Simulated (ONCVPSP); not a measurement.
# Configuration tests for curium (Cm) (ONCV)

Cm (Z = 96), optimised norm-conserving Vanderbilt (ONCV), made with ONCVPSP 4.0.1 (PBE, scalar-relativistic). Core [Xe] 4f14 5d10, reference 5f6.5 6s2 6p6 6d1.5 7s2. Waves: 6s+7s: rc 2.25 bohr, ncon 4, nbas 7, qcut 6.6 1/bohr, 2 projectors; 6p: rc 2.20 bohr, ncon 3, nbas 7, qcut 5 1/bohr, 2 projectors, debl 0.8 Ha; 6d: rc 3.50 bohr, ncon 3, nbas 8, qcut 4.9 1/bohr, 2 projectors, debl 3.1 Ha; 5f: rc 1.75 bohr, ncon 5, nbas 10, qcut 10.3 1/bohr, 2 projectors, debl 3.8 Ha. Local part: polynomial inside 1.25 bohr (lpopt 3, dvloc0 -1 Ha). Core correction: none.

In the p channel the program set the typed energies aside and used -0.999, 0.250 Ha.

Energies are relative to the spin-unpolarised reference configuration 5f6.5 6s2 6p6 6d1.5 7s2; without spin polarisation the order of configurations can differ from experiment.

| valence configuration | charge | ΔE all-electron (eV) | error AE − PS (meV) |
| --- | --- | --- | --- |
| 5f7 6s2 6p6 6d1 7s2 | 0 | -2.783 | -18 |
| 5f7 6s2 6p6 6d1 7s1 | +1 | 4.359 | -17 |
| 5f7 6s2 6p6 6d1 7s0 | +2 | 17.191 | -19 |
| 5f7 6s2 6p6 6d1 7s1 7p1 | 0 | 0.765 | -18 |

Levels in the configuration 5f7 6s2 6p6 6d1 7s0:

```csv
level,all-electron (eV),pseudo (eV)
5f,-20.657,-20.717
6s,-69.968,-69.916
6p,-39.802,-39.756
6d,-14.524,-14.528
```

Note: ghosts flagged at negative energy: s at -43.6 eV; GHOST(+) flagged for p at 63.9 eV. A true bound ghost makes a file unfit for plane-wave use.

Run time: the ONCVPSP run behind this took 6.4 s of wall time on one thread (processor not recorded).
